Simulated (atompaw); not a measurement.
PBEsol PAW (atompaw) dataset for Rb, scalar-relativistic all-electron reference.

```json
{"Element": "rubidium (Rb)", "Generator": "atompaw 4.2.0.5", "Type": "PAW", "Functional": "PBEsol", "Relativity": "scalar-relativistic", "Frozen core": "[Ar] 3d10", "Valence charge": "9", "Reference configuration": "4s2 4p6 4d0 5s0.5 5p0 (charge +0.5)", "Partial waves": "4s (bound): rc 2.15 bohr; 5s (bound): rc 3.00 bohr; 4p (bound): rc 2.80 bohr; 5p (bound, empty): rc 3.00 bohr; 4d (bound, empty): rc 3.00 bohr; 4d channel at 1.85 Ry: rc 3.00 bohr", "Local potential": "troulliermartins scheme with l = 3 at 0 Ry, radius 2.95 bohr", "Core correction": "smooth core density matched at 2.30 bohr", "Augmentation charge": "sinc compensation charge, radius 2.70 bohr; PAW radius 3.00 bohr; waves and projectors: custom polynom vanderbiltortho"}
```

All-electron outer shells of the reference configuration (PBEsol, scalar-relativistic, ld1.x):

```tsv
shell	level (eV)	outermost node (bohr)	outermost maximum (bohr)
3d	-106.66	–	0.39
4s	-34.56	0.62	1.25
4p	-18.62	0.64	1.42
5s	-4.04	1.78	4.06
5p	-2.19	2.17	5.55
4d	-1.59	0.70	3.37
```

**Question.** Does the generator finish with these settings?

**Answer.** Yes, a potential is produced.

**Question.** Estimate the cutoffs (Ry, on a coarse ladder) from which the occupation-weighted sum of valence levels, in a spherical-Bessel basis at the reference potential, stays within 10 and 1 mRy of its value at 400 Ry.

**Answer.** 10 Ry and 18 Ry.

**Question.** Does the potential have ghost states?

**Answer.** No extra level below or beside the all-electron valence levels (s, p, d, f tested).

**Question.** Is the overlap operator S = 1 + Σ q|β⟩⟨β| positive definite (Bessel basis up to 400 Ry)?

**Answer.** Yes: its lowest eigenvalue is 0.57 (s channel).

Run time: the atompaw run behind this took 5.6 s of wall time on one thread (processor not recorded).
